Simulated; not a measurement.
The mean radii <r> (bohr) of the occupied orbitals of an atom or ion are listed with their occupations. Method: scalar-relativistic Kohn-Sham, BLYP, spin-unpolarised, spherical densities, finite nucleus; Fermi nuclear charge, rms radius of each element as measured or else 0.836 A^(1/3) + 0.57 fm; computed with a radial shooting solver on a logarithmic mesh with Libxc functionals.

orbital  occ.      <r>
1s          2  0.01366
2s          2  0.05733
2p          6  0.05340
3s          2   0.1479
3p          6   0.1521
3d         10   0.1383
4s          2   0.3203
4p          6   0.3449
4d         10   0.3580
4f         14   0.3546
5s          2   0.6668
5p          6   0.7502
5d         10   0.8796
6s          2    1.443
6p          6    1.732
5f          2    1.328

Name the element and its charge.

Answer. Z = 92, uranium, charge +4: U4+ in [Rn] 5f2. The 1s radius gives Z: for a bare nucleus <r> = (2 gamma + 1)/(2Z) with gamma = sqrt(1 - (Z/c)^2), 0.01349 bohr for Z = 92, and screening makes it slightly larger (0.01366 here). The occupations add up to 88, and the charge is Z minus that.

Run time: the calculation behind this took 0.18 s of wall time on one thread (processor not recorded).
